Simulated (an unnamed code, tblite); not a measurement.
Cost and result up the ladder for [CuH2]- (CuH2⁻) (3 atoms). The state is a singlet with charge -1. Geometry: r2SCAN-D4/def2-TZVPD.

```csv
atom,x (Å),y (Å),z (Å)
Cu1,0.000,0.000,0.000
H2,0.381,-0.890,-1.216
H3,-0.381,0.890,1.216
```

The unnamed code on 4 threads of Arm Neoverse N1 on a shared host; xTB runs through tblite. Times are rough, summed over both states, and most runs start from the orbitals of an earlier one. PBE0-D4/def2-TZVPD serves as the yardstick here, not as an exact answer. The other state is a triplet.

The xTB rows come from tblite. HOMO above LUMO, or a gap near zero within one spin, warns that the state may not be the lowest or that an electron is smeared out.

xTB has no spin-polarisation term.

```json
{"level": "GFN1-xTB", "functions": "13", "wall time": "–", "vertical triplet (eV)": "6.61", "difference from PBE0-D4/def2-TZVPD (eV)": "3.35", "remarks": "–"}
{"level": "GFN2-xTB", "functions": "11", "wall time": "–", "vertical triplet (eV)": "4.00", "difference from PBE0-D4/def2-TZVPD (eV)": "0.74", "remarks": "–"}
{"level": "PBE-D4/def2-TZVPD", "functions": "66", "wall time": "2.2 s", "vertical triplet (eV)": "3.49", "difference from PBE0-D4/def2-TZVPD (eV)": "0.23", "remarks": "HOMO above zero (singlet), HOMO above zero (triplet), gap within one spin near zero (triplet)"}
{"level": "PBE0-D4/def2-TZVPD (with forces)", "functions": "66", "wall time": "5 s", "vertical triplet (eV)": "3.26", "difference from PBE0-D4/def2-TZVPD (eV)": "0.00", "remarks": "HOMO above zero (triplet)"}
{"level": "r2SCAN-D4/def2-TZVPD", "functions": "66", "wall time": "5.3 s", "vertical triplet (eV)": "3.27", "difference from PBE0-D4/def2-TZVPD (eV)": "0.01", "remarks": "HOMO above zero (singlet), HOMO above zero (triplet)"}
```
